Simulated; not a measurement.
`C[O][Zn][NH2]` → `[NH2][ZnH]` + `C=O` at 298.15 K and 1 bar (β-hydride elimination).

Calculated with an electronic-structure code (gas phase, PBE0-D4/def2-TZVP geometries, no zero-point term in ΔE). CCSD(T)/CBS adds triple-zeta CCSD(T) − MP2 to the extrapolated MP2 energy (def2 sets, frozen cores). This one scheme is used for every species. Scalar relativity is left out up to krypton. One conformer a species, not always the lowest.

```
        species  CCSD(T)/CBS energy (Eh)  H − E (kJ/mol)  S (J/(mol·K))
`C[O][Zn][NH2]`              -1949.32671           194.1          342.0
   `[NH2][ZnH]`              -1834.88092            93.2          261.0
          `C=O`               -114.39408            80.1          218.6
```

H − E and S are ideal-gas, rigid-rotor, harmonic terms from PBE0-D4/def2-TZVP, for one conformer and one mirror image of each species. 1 Eh = 2625.50 kJ/mol, R = 8.31446 J/(mol·K).

Question: By hand: ΔE, ΔH, ΔS and ΔG.

Answer: ΔE = (-1834.88092) + (-114.39408) − (-1949.32671) = 0.05171 Eh = 135.8 kJ/mol. Δ(H − E) = 93.2 + 80.1 − 194.1 = -20.8, so ΔH = 115.0 kJ/mol. ΔS = 261.0 + 218.6 − 342.0 = 137.6 J/(mol·K). ΔG = 115.0 − 298.15 × (137.6)/1000 = 74.0 kJ/mol.

Question: By hand: the equilibrium constant, and the temperature at which ΔG would vanish if ΔH and ΔS stayed fixed.

Answer: log₁₀ K = −ΔG/(RT ln 10) = -13.0. ΔG = 0 at ΔH/ΔS = 836 K.

The number of gas molecules changes by +1, which sets the sign of ΔS. A doubt of 5 kJ/mol in ΔE shifts log₁₀ K by 0.9 here. Other conformers and mirror images would add mixing entropy, several J/(mol·K) or more a flexible species. These are equilibria of isolated gas molecules and say nothing of rates. Largest T1 diagnostic: 0.016 (customary marks: 0.02 for closed shells, 0.045 for open ones).

Wall-clock times of runs on species here (4 to 9 atoms): PBE0-D4/def2-TZVP relaxation (3 runs), 4.1 to 14 s each; PBE0-D4/def2-TZVP vibrational analysis (3 runs), 4 to 45 s each. They ran on 2 to 4 threads of AMD EPYC 9R45 (where recorded). Some hosts were shared with other jobs. The program was a development build.
